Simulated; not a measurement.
CaCl2, charge -1, doublet, geometry from GFN2-xTB (such geometries of metal compounds can be far from the true shape) (a state made from the parent by changing its charge; the spin is typed, not shown lowest) (a gas-phase anion, which may not be bound at this level). Base run: SVWN5/STO-3G run with an electronic-structure code.

Input for the program:
Input:
```yaml
crystal:
  periodic: [false, false, false]
  atoms:
    - {symbol: Ca, position_ang: [0.21041032, -0.79122363, 0.00034680]}
    - {symbol: Cl, position_ang: [1.53102219, 0.90477583, -1.61871510]}
    - {symbol: Cl, position_ang: [-1.77856375, 0.02607551, 1.61830710]}
basis:
  gaussian:
    orbitals: STO-3G
hamiltonian:
  xc: {name: SVWN5}
total_charge: -1
magnetization: {spin_polarized: true, initial_magnetization: 1}
```

The base run was repeated with changes; each row names its change, and settings that it needs were set with it.

```json
[
 {"change": "base", "ΔE vs base (kcal/mol)": "0.000", "<S^2>": "0.751"},
 {"change": "charge = -1; multiplicity = 6", "ΔE vs base (kcal/mol)": "?", "<S^2>": "?"},
 {"change": "charge = 0; multiplicity = 1", "ΔE vs base (kcal/mol)": "?", "<S^2>": "0.000"},
 {"change": "charge = -1; multiplicity = 4", "ΔE vs base (kcal/mol)": "131.7", "<S^2>": "3.750"},
 {"change": "reference = restricted open-shell", "ΔE vs base (kcal/mol)": "0.070", "<S^2>": "0.750"},
 {"change": "charge = 1; multiplicity = 2", "ΔE vs base (kcal/mol)": "157.9", "<S^2>": "0.752"},
 {"change": "charge = 1; multiplicity = 2; reference = restricted open-shell", "ΔE vs base (kcal/mol)": "158.0", "<S^2>": "0.750"},
 {"change": "charge = -2; multiplicity = 1", "ΔE vs base (kcal/mol)": "168.0", "<S^2>": "0.000"},
 {"change": "charge = 0; multiplicity = 3", "ΔE vs base (kcal/mol)": "45.45", "<S^2>": "2.000"}
]
```

What belongs in the gaps?


- charge = -1; multiplicity = 6, ΔE vs base (kcal/mol): 355.8
- charge = -1; multiplicity = 6, <S^2>: 8.750
- charge = 0; multiplicity = 1, ΔE vs base (kcal/mol): -13.76

All states are at the same geometry, so the differences are vertical. Another spin state of an ion may lie lower. Anions depend strongly on diffuse functions, and one that lies above the neutral species isn't bound at this level. A row whose <S^2> is well above S(S+1) is a mixture of spin states.
